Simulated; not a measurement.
A set of 12 reactions (redistribution), with CCSD(T)/CBS values in kJ/mol:

```tsv
reaction	ΔE
`C[S][AlH][CH2]F` + `C[SiH3]` → `C[S][AlH2]` + `FCC[SiH3]`	13.4
`C=C([SiH3])[SiH2]O` + `F[SiH2]S[SiH3]` → `O[SiH2]S[SiH2]F` + `C=C([SiH3])[SiH3]`	-8.2
`N[SiH2][GaH2]` + `[SiH3]C(Cl)Cl` → `N[SiH2]C(Cl)Cl` + `[SiH3][GaH2]`	-23.0
`C[O][AlH][GeH3]` + `N[SiH2]S` → `C[O][AlH][SiH2]S` + `[NH2][GeH3]`	81.2
`[OH][In]([F])[Br]` + `C[O][Al]([OH])[Cl]` → `C[O][In]([OH])[Br]` + `[OH][Al]([F])[Cl]`	-22.5
`CO[SiH2][SiH2]Cl` + `CB[SiH2]SC` → `CB[SiH2][SiH2]Cl` + `CO[SiH2]SC`	-29.7
`C=C[B](C)[GaH][F]` + `N=C[SiH3]` → `[F][GaH][SiH3]` + `C=CB(C)C=N`	-52.0
`C[O][AlH][GeH3]` + `[F][Sn]([F])([F])[SiH3]` → `[SiH3][AlH][GeH3]` + `C[O][Sn]([F])([F])[F]`	173.2
`[CH3][Al]([NH2])[AlH2]` + `F[SiH2][NH][AlH2]` → `[AlH2][NH][AlH2]` + `[CH3][Al]([NH2])[SiH2]F`	-13.3
`CCB(F)S` + `CC(C)[O][Sn][Cl]` → `CC(C)OB(F)S` + `C[CH2][Sn][Cl]`	-16.4
`N[SiH](N)[Ga]([F])[Cl]` + `C[SiH2]O[SiH3]` → `N[SiH](N)O[SiH3]` + `C[SiH2][Ga]([F])[Cl]`	-29.8
`O[SiH](O)[GeH3]` + `C[SiH2]N(C)[SiH3]` → `C[SiH2][SiH](O)O` + `C[N]([SiH3])[GeH3]`	68.1
```

Computed with an electronic-structure code on PBE0-D4/def2-TZVP structures; ΔE is electronic, products minus reactants. CCSD(T)/CBS adds triple-zeta CCSD(T) − MP2 to the extrapolated MP2 energy (def2 sets, frozen cores). This one scheme is used for every species. Functionals use def2-TZVPP. B3LYP here is the variant with VWN-RPA as its local correlation; programs differ in this. def2 core potentials past Kr. For Br, Ga, Ge, In, Sn outer-core shells are correlated without core-valence functions, which leaves a few kJ/mol of doubt a bond. Scalar relativity is left out up to krypton. Each species was taken in one conformer, which may not be the lowest.

Problem. Give the mean, mean absolute and largest difference (level minus CCSD(T)/CBS, kJ/mol) for: PBE-D4, PBE0-D4, ωB97X-V, ωB97M-V, B2PLYP, PBE, r2SCAN, B3LYP, SCS-MP2/def2-TZVPP, CCSD(T)/def2-TZVPP, HF/def2-QZVPP, MP2/def2-QZVPP, SCS-MP2/def2-QZVPP, CCSD/CBS(def2). (An estimate is asked.)

Solution. The program gave:
```json
{"level": "PBE-D4", "mean": "-0.1", "mean absolute": "4.3", "largest": "9.0"}
{"level": "PBE0-D4", "mean": "-0.5", "mean absolute": "2.5", "largest": "9.2"}
{"level": "ωB97X-V", "mean": "0.1", "mean absolute": "2.5", "largest": "10.3"}
{"level": "ωB97M-V", "mean": "1.5", "mean absolute": "3.8", "largest": "11.8"}
{"level": "B2PLYP", "mean": "1.5", "mean absolute": "2.7", "largest": "9.6"}
{"level": "PBE", "mean": "0.2", "mean absolute": "3.9", "largest": "8.3"}
{"level": "r2SCAN", "mean": "0.6", "mean absolute": "3.5", "largest": "8.5"}
{"level": "B3LYP", "mean": "2.8", "mean absolute": "4.3", "largest": "13.1"}
{"level": "SCS-MP2/def2-TZVPP", "mean": "-0.4", "mean absolute": "2.2", "largest": "-4.5"}
{"level": "CCSD(T)/def2-TZVPP", "mean": "-1.9", "mean absolute": "2.3", "largest": "-6.4"}
{"level": "HF/def2-QZVPP", "mean": "0.8", "mean absolute": "6.7", "largest": "-20.0"}
{"level": "MP2/def2-QZVPP", "mean": "0.7", "mean absolute": "1.8", "largest": "8.8"}
{"level": "SCS-MP2/def2-QZVPP", "mean": "0.6", "mean absolute": "1.8", "largest": "5.2"}
{"level": "CCSD/CBS(def2)", "mean": "0.6", "mean absolute": "1.4", "largest": "-4.1"}
```

The largest T1 diagnostic in the set is 0.015, for `CC(C)[O][Sn][Cl]` (customary mark 0.02).

CCSD(T)/CBS is a level of theory with its own doubt, and the functionals carry their triple-zeta basis error, so these figures describe this set and don't rank the functionals.

Wall-clock times of runs on species here (5 to 16 atoms): PBE-D4/def2-TZVPP single point (47 runs), 0.75 to 18 s each on 2 to 4 threads, plus one NVIDIA H100 GPU for 8 of the runs; wB97X-V/def2-TZVPP single point (47 runs), 1.7 to 31 s each on 2 to 4 threads, plus one NVIDIA H100 GPU for 8 of the runs; wB97M-V/def2-TZVPP single point (47 runs), 2.2 to 41 s each on 2 to 4 threads, plus one NVIDIA H100 GPU for 8 of the runs; CCSD(T)/def2-QZVPP single point (3 runs), 3 to 23 s each on one NVIDIA H100 GPU, with 2 threads; PBE0-D4/def2-TZVP relaxation (47 runs), 2.9 s to 3 min each on 2 to 4 threads, plus one NVIDIA H100 GPU for 10 of the runs; PBE0-D4/def2-TZVP vibrational analysis (35 runs), 18 s to 9.5 min each on 2 to 4 threads, plus one NVIDIA H100 GPU for 5 of the runs. They ran on various AMD EPYC, Arm Neoverse and Intel Xeon processors (where recorded). Some hosts and some GPUs were shared, and the program was a development build.
